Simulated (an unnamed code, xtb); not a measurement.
One start relaxed at several levels (xtb for GFN2-xTB, else the unnamed code in def2-TZVP; the unnamed code runs restricted): TiCl4, start shape: seesaw.

```xyz
5

Ti     0.4647    -0.2831     0.0607
Cl     1.3109     1.5104     1.9485
Cl    -0.3814    -2.0767    -1.8272
Cl     0.3202     1.7312    -1.7882
Cl    -1.7146    -0.8818     1.6062
```
Charge 0, spin multiplicity 1.

Bonds are judged by distance (1.2 times the sum of covalent radii, 1.32 for bridging hydrogen, 1.5 where pieces are held stiffly; atoms across a flat four-ring of two O, N, S or halogen bridges, and doubly bridged s-block atoms, are not joined).

| level | first stationary point | lowering from it (kcal/mol) | final structure | point group | Cl–Ti bonds (Å) | lowest mode (cm⁻¹) | rough cost (core-s, shared machine) |
|---|---|---|---|---|---|---|---|
| GFN2-xTB | minimum | 0.0 | same bonds, tetrahedral | Td | 2.111 | 109 | - |
| PBE | minimum | 0.0 | same bonds, tetrahedral | Td | 2.182 | 110 | 100 |
| PBE0 | minimum | 0.0 | same bonds, tetrahedral | Td | 2.163 | 114 | 200 |
